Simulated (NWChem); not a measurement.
# AlH₄SCl; SMILES of its parts S.[AlH2][Cl]

```xyz
7

Al    -1.0797    -0.2893     0.0000
H     -1.7927    -0.0481     1.4095
H     -1.7927    -0.0481    -1.4095
Cl     0.5614    -1.6888     0.0000
S      0.3551     1.8578     0.0000
H      1.1978     1.4213     0.9802
H      1.1978     1.4213    -0.9802
```
Atoms are numbered in this order, from 1.

Program: NWChem. Structure relaxed at the PBE-D3(BJ)/def2-SVP level. Total energies compare along this basis series because the functional is fixed.

```tsv
level	basis functions	energy (Ha)	highest occupied level (eV)	orbital gap (eV)	dipole (D)	relative time
B3LYP/cc-pVDZ	74	-1103.3467	-7.60	6.83	3.79	1
B3LYP/aug-cc-pVDZ	117	-1103.3552	-7.76	6.57	3.64	2
B3LYP/cc-pVTZ	158	-1103.3999	-7.74	6.70	3.69	3
B3LYP/aug-cc-pVTZ	242	-1103.4019	-7.78	6.59	3.64	4
```

Times are rough ratios from one shared machine.
